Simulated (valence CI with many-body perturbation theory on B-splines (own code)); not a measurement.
The numbers below are computed, except where a source is named.
## Es³⁴⁺: input, log and results

Level of theory: configuration interaction combined with many-body perturbation theory (CI+MBPT): five valence electrons over a frozen Dirac-Fock core [Kr] 4d10 4f14, a basis of 6 s, 6 p, 5 d, 3 f, 1 g functions for each j, with the one-electron correlation potential Σ1 (screened to all orders), the two-electron term Σ2, the three-electron term Σ3, Breit, model QED; selected single and double excitations, second order for the rest, scaled by the run's own slope (own B-spline code, finite nucleus).

Command, and the settings that its task file holds:

```sh
python run_cv.py task.json out
```

```
atom Es  Z=99  mass_number=252  rms_radius_fm=5.8505
core [Kr] 4d10 4f14
valence 5s2 5p3
avg = 1
basis = S
breit = 1
cap = 20000
capref = 1200
cscale = 1
de = 0.0
dress = 0
eps = 2e-08
extrap = 1
h = 0.27
hh = 1
l2 = 3
lcore = 6
maxit = 60
n2 = 5
natural = 1
nlev = 30
nno = [3, 3, 3, 2, 1]
nroot = 26
nsp = [3, 3, 2, 1, 0]
pt2 = 1
qed = 1
rpa = 1
s1 = 1
s2 = 1
s3 = 1
screen = 1
tol = 2e-05
whole = 1
```

It took 95 s on 1 thread of Arm Neoverse V1, with other jobs on the host.

Log. The first blocks belong to the next ion, which gives the ionisation energy. Fields: 2J, parity (1 odd), roots, reference size, generating configurations, candidates as configurations/state functions, variational space P, stored matrix elements, Davidson steps; e2 is the range of second-order energies in hartree. The first line gives the box (bohr), its intervals, the orbitals and the steps of their self-consistent field. Window is the range of levels sought, series limit the energy at which the first omitted orbital would enter, core excitation an estimate of the first excitation out of the core, left out the lowest levels not solved, and shifts from estimates the range by which levels moved from their first estimate, all in cm⁻¹.

```
rmax 4.3 intervals 58 orbitals 36 references ['5s2 5p3', '5s 5p4', '5s2 5p2 5d', '5p5', '5s 5p3 5d'] scf 4 t 1.3
2J=0 par=0 roots 2 ref 16 generators 5 cand 2468/3820 P 805/1131 nnz 0 it 0
2J=0 par=0 roots 2 ref 16 generators 9 cand 2835/4847 P 1135/1658 nnz 0 it 4
   second order: generators 19 cand 4978/8938 e2 -0.00002 -0.00001
reference levels 509, estimated 38, window 1875932 1/cm; series limit 3716276, core excitation 2344915
2J=3 par=1 roots 4 ref 47 generators 11 cand 6493/55597 P 1002/3989 nnz 1.8e+06 it 4
2J=3 par=1 roots 4 ref 47 generators 22 cand 10906/125934 P 2866/16123 nnz 2.1e+07 it 6
   second order: generators 41 cand 11834/151455 e2 -0.00013 -0.00003
2J=5 par=1 roots 2 ref 44 generators 6 cand 5486/46189 P 893/3993 nnz 1.8e+06 it 4
2J=5 par=1 roots 2 ref 44 generators 20 cand 12334/169342 P 2393/14754 nnz 1.8e+07 it 5
   second order: generators 30 cand 13292/208117 e2 -0.00013 -0.00007
2J=1 par=1 roots 2 ref 30 generators 6 cand 4952/25739 P 1130/4000 nnz 1.8e+06 it 4
2J=1 par=1 roots 2 ref 30 generators 14 cand 8590/54457 P 2581/10358 nnz 8.8e+06 it 5
   second order: generators 27 cand 10848/79165 e2 -0.00008 -0.00005
2J=3 par=0 roots 4 ref 75 generators 7 cand 5497/50413 P 921/3998 nnz 1.8e+06 it 5
2J=3 par=0 roots 4 ref 75 generators 22 cand 10019/105008 P 2890/16754 nnz 2.3e+07 it 7
   second order: generators 38 cand 13995/188863 e2 -0.00011 -0.00004
2J=5 par=0 roots 4 ref 82 generators 7 cand 5315/59657 P 848/3998 nnz 1.9e+06 it 5
2J=5 par=0 roots 4 ref 82 generators 22 cand 11509/148822 P 3004/19989 nnz 3.2e+07 it 8
   second order: generators 38 cand 14688/248909 e2 -0.00011 -0.00006
2J=1 par=0 roots 3 ref 46 generators 8 cand 6013/33595 P 1182/3997 nnz 1.7e+06 it 4
2J=1 par=0 roots 3 ref 46 generators 19 cand 8818/55659 P 2776/10965 nnz 9.4e+06 it 5
   second order: generators 31 cand 13495/103676 e2 -0.00007 -0.00005
2J=7 par=0 roots 2 ref 65 generators 3 cand 3403/47892 P 720/3993 nnz 2.1e+06 it 4
2J=7 par=0 roots 2 ref 65 generators 15 cand 11021/147149 P 2258/17534 nnz 3.1e+07 it 5
   second order: generators 31 cand 13910/229578 e2 -0.00009 -0.00008
left out: unestimated 2707169, estimated 2098527, shifts from estimates -25 to 10
operators 6.6
```

The Davidson iterations converged.

The last digits are not significant, and no measured levels were compared; by estimate large intervals hold to a few tenths of a per cent, small ones and those within an open d or f shell to about a per cent. The list stops below the first excitations out of the core.

- Valence energy: -252.6201 hartree
- Ionisation energy: 1169.7 eV (NIST: 1180 ± 60 eV (theoretical))
- Reference configurations for the orbitals: 5s2 5p3, 5s 5p4, 5s2 5p2 5d, 5p5, 5s 5p3 5d
- Radial orbitals: 36
- Box radius: 4.266 bohr
- Largest variational space: 19989
- Lowest levels: (5s^2 5p1/2^2 5p3/2) J=3/2 0.00, (5s^2 5p1/2 5p3/2^2) J=3/2 109.82, (5s^2 5p1/2 5p3/2^2) J=5/2 113.56, (5s^2 5p1/2 5p3/2^2) J=1/2 118.43, (5s^2 5p1/2^2 5d3/2) J=3/2 126.54, (5s^2 5p1/2^2 5d5/2) J=5/2 151.43, (5s 5p1/2^2 5p3/2^2) J=5/2 192.19, (5s 5p1/2^2 5p3/2^2) J=1/2 202.54, (5s 5p1/2^2 5p3/2^2) J=3/2 203.49, (5s^2 5p3/2^3) J=3/2 228.98 eV

Levels are named by their leading jj configuration (3d3/2^4 stands for four electrons in 3d with j = 3/2), which in mixed levels can hold well under half, so a name can repeat and another be missing.
